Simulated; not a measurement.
Ionisation ladder of mendelevium, from Md XLV to Md LXVI. Each ion is in the ground configuration listed by NIST, and IE = E(next ion) - E(this ion). Calculated with a radial shooting solver on a logarithmic mesh with Libxc functionals: scalar-relativistic Kohn-Sham, PBE, spin-unpolarised, spherical densities, point nucleus.

| species | configuration | E (hartree) | IE, Delta-SCF (eV) | IE, NIST (eV) | kind | error (eV) |
|---|---|---|---|---|---|---|
| Md XLV | [Kr] 4d10 4f11 | -34532.9666 | 2237.5 | 2110 | theory | +127.5 |
| Md XLVI | [Kr] 4d10 4f10 | -34450.7406 | 2317.5 | 2200 | theory | +117.5 |
| Md XLVII | [Kr] 4d10 4f9 | -34365.5727 | 2398.6 | 2290 | theory | +108.6 |
| Md XLVIII | [Kr] 4d10 4f8 | -34277.4249 | 2480.7 | 2390 | theory | +90.7 |
| Md XLIX | [Kr] 4d10 4f7 | -34186.2596 | 2563.9 | 2480 | theory | +83.9 |
| Md L | [Kr] 4d10 4f6 | -34092.0394 | 2648.0 | 2580 | theory | +68.0 |
| Md LI | [Kr] 4d10 4f5 | -33994.7271 | 2733.1 | 2680 | theory | +53.1 |
| Md LII | [Kr] 4d10 4f4 | -33894.2861 | 2819.3 | 2760 | theory | +59.3 |
| Md LIII | [Kr] 4d10 4f3 | -33790.6798 | 2906.4 | 2860 | theory | +46.4 |
| Md LIV | [Kr] 4d10 4f2 | -33683.8720 | 2994.5 | 2950 | theory | +44.5 |
| Md LV | [Kr] 4d10 4f1 | -33573.8269 | 3083.5 | 3050 | theory | +33.5 |
| Md LVI | [Kr] 4d10 | -33460.5089 | 3554.9 | 3513 | theory | +41.9 |
| Md LVII | [Kr] 4d9 | -33329.8700 | 3637.8 | 3592 | theory | +45.8 |
| Md LVIII | [Kr] 4d8 | -33196.1828 | 3721.3 | 3675 | theory | +46.3 |
| Md LIX | [Kr] 4d7 | -33059.4264 | 3805.4 | 3762 | theory | +43.4 |
| Md LX | [Kr] 4d6 | -32919.5799 | 3890.1 | 3845 | theory | +45.1 |
| Md LXI | [Kr] 4d5 | -32776.6231 | 3975.2 | 3926 | theory | +49.2 |
| Md LXII | [Kr] 4d4 | -32630.5359 | 4061.0 | 4109 | theory | -48.0 |
| Md LXIII | [Kr] 4d3 | -32481.2987 | 4147.2 | 4194 | theory | -46.8 |
| Md LXIV | [Kr] 4d2 | -32328.8924 | 4233.9 | 4286 | theory | -52.1 |
| Md LXV | [Kr] 4d1 | -32173.2986 | 4321.1 | 4371 | theory | -49.9 |
| Md LXVI | [Kr] | -32014.4997 | 4852.2 | 4720 | theory | +132.2 |

Reference values: NIST Atomic Spectra Database (exp. = measured, semi-emp. = semi-empirical, theory = theoretical value adopted there). The ionisation energy per charge of the ion left behind rises most, in proportion, at Md LVI ([Kr] 4d10), from 56.064 to 63.480 eV. Spin polarisation and multiplet splitting are left out, so open shells lie too high by an amount that depends on their filling. Spin-orbit splitting is averaged out at the scalar-relativistic level.

Beside tabulated values, note that spin-unpolarised runs miss the spin-polarisation part of the exchange energy of open shells, and scalar-relativistic runs lack spin-orbit coupling.

Run times: 23 timed runs behind this needed 0.1 to 0.14 s of wall time each (median 0.13 s), on one thread (processor not recorded).
